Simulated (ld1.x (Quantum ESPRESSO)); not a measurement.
# neodymium (Nd): RRKJ pseudisation with LDA (PZ), scalar-relativistic reference atom.

ld1.x (Quantum ESPRESSO) 7.5 input, shortened:

```
&input
   title='Nd', zed=60., rel=1, dft='PZ', iswitch=3,
   config='[Xe] 4f4 5d0 6s2 6p0'
 /
 &inputp
   pseudotype=2, tm=.false., lloc=2,
   nlcc=.true., new_core_ps=.true., rcore=1.00
 /
4
5S  1  0   2.00   0.00  2.30  2.30  0.0
5P  2  1   6.00   0.00  2.25  2.25  0.0
4F  4  3   4.00   0.00  1.30  1.30  0.0
5D  3  2   0.00   0.00  3.20  3.20  0.0
 &test
   configts(1)='4f4 5s2 5p6 5d0 6s2 6p0'
 /
```

Occupied shells without a wave of their own: 6s. They enter only through the test configuration that unscreens the potential, and ld1.x also counts them in the model core charge.

All-electron outer shells of the reference configuration (LDA (PZ), scalar-relativistic, ld1.x):

```json
{"shell": "4p", "level (eV)": "-225.46", "outermost node (bohr)": "0.32", "outermost maximum (bohr)": "0.59"}
{"shell": "4d", "level (eV)": "-116.56", "outermost node (bohr)": "0.29", "outermost maximum (bohr)": "0.62"}
{"shell": "5s", "level (eV)": "-40.57", "outermost node (bohr)": "0.72", "outermost maximum (bohr)": "1.32"}
{"shell": "5p", "level (eV)": "-22.16", "outermost node (bohr)": "0.77", "outermost maximum (bohr)": "1.50"}
{"shell": "6s", "level (eV)": "-3.64", "outermost node (bohr)": "1.77", "outermost maximum (bohr)": "3.74"}
{"shell": "5d", "level (eV)": "-2.06", "outermost node (bohr)": "0.88", "outermost maximum (bohr)": "2.27"}
{"shell": "4f", "level (eV)": "-1.94", "outermost node (bohr)": "–", "outermost maximum (bohr)": "0.67"}
{"shell": "6p", "level (eV)": "-1.28", "outermost node (bohr)": "2.13", "outermost maximum (bohr)": "5.04"}
```

(1) Is a potential produced?

## Answers

(1) No. ld1.x (Quantum ESPRESSO) 7.5 stopped with "run_pseudo: Errors in PS-KS equation": the pseudo-atom solver did not find the valence states with the expected number of nodes, which is the usual sign of a ghost state. Before that it printed "Warning: n=2, l=0 expected 1 nodes, found 2".

The run behind this lasted 0.51 s of wall time on one thread (processor not recorded).
